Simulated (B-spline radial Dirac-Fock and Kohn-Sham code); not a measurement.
# Energy-loss ionisation edge N4 of Sn

System: atomic tin in the configuration [Kr] 4d10 5s2 5p2. These are calculated numbers from an atomic code on a B-spline grid; the model is the first Born approximation with generalised oscillator strengths from a Dirac-Hartree-Slater potential (longitudinal and transverse terms; continuum final states only, so no white lines or fine structure). The edge is taken at 32.65 eV (orbital energy of the model).

Edge shape dσ/dE in barn per eV:

| E − edge (eV) | 60 kV, 10 mrad | 80 kV, 100 mrad | 100 kV, 5 mrad |
| --- | --- | --- | --- |
| 1 | 4050 | 4000 | 2520 |
| 3 | 4290 | 4290 | 2670 |
| 6 | 5720 | 5620 | 3600 |
| 10 | 9730 | 9280 | 6190 |
| 15 | 16900 | 16100 | 10800 |
| 20 | 21500 | 20800 | 13600 |
| 30 | 15600 | 16100 | 9750 |
| 40 | 7150 | 8100 | 4390 |
| 50 | 2820 | 3670 | 1700 |
| 65 | 715 | 1310 | 408 |
| 80 | 215 | 644 | 112 |
| 100 | 79.5 | 390 | 37.5 |
| 125 | 62.6 | 293 | 32.3 |
| 150 | 61.1 | 242 | 33.8 |
| 200 | 49.0 | 169 | 28.1 |
| 250 | 34.5 | 119 | 19.8 |
| 300 | 23.5 | 85.4 | 13.4 |

For the first setting the maximum lies 20 eV above the edge. The intensity 300 eV above the edge is 0.11 % of the maximum.
